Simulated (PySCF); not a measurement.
## Working with the constants of PaS

PBE constants of PaS, quartet, about 1.9 electrons in the 5f shell (Mulliken), real f orbitals that mix terms (PySCF, spin-free X2C with a Gaussian nucleus, basis sets Pa ANO-RCC-VDZP, S ANO-RCC-VDZP; masses 231.0359 and 31.9721 u):

* ωe: 449.4 cm⁻¹
* ωexe: 0.921 cm⁻¹
* Be: 0.10581 cm⁻¹
* αe: 0.000294 cm⁻¹
* D (centrifugal): 2.35e-08 cm⁻¹
* De to Pa (5f2 6d1 7s2) + S: 6.41 eV

(1) Give the vibrational terms G(v) and spacings up to v = 6.

(2) How well does the Morse estimate ωe²/(4ωexe) reproduce De, and what is D0?

Spin–orbit coupling is left out, which matters for elements this heavy, above all for dissociation energies. With d or f electrons several states lie close, and the lowest PBE0 determinant need not be the measured ground state.

Answers

(1) G(v) = ωe(v+½) − ωexe(v+½)².

```csv
v,G(v) (cm⁻¹),G(v) − G(v−1),Bv (cm⁻¹)
0,224.5,,0.1057
1,672.0,447.6,0.1054
2,1117.7,445.7,0.1051
3,1561.6,443.9,0.1048
4,2003.6,442.0,0.1045
5,2443.8,440.2,0.1042
6,2882.2,438.3,0.1039
```

(2) It gives 6.80 eV, 106 % of the computed De. D0 = De − G(0) = 6.41 − 0.03 = 6.38 eV.
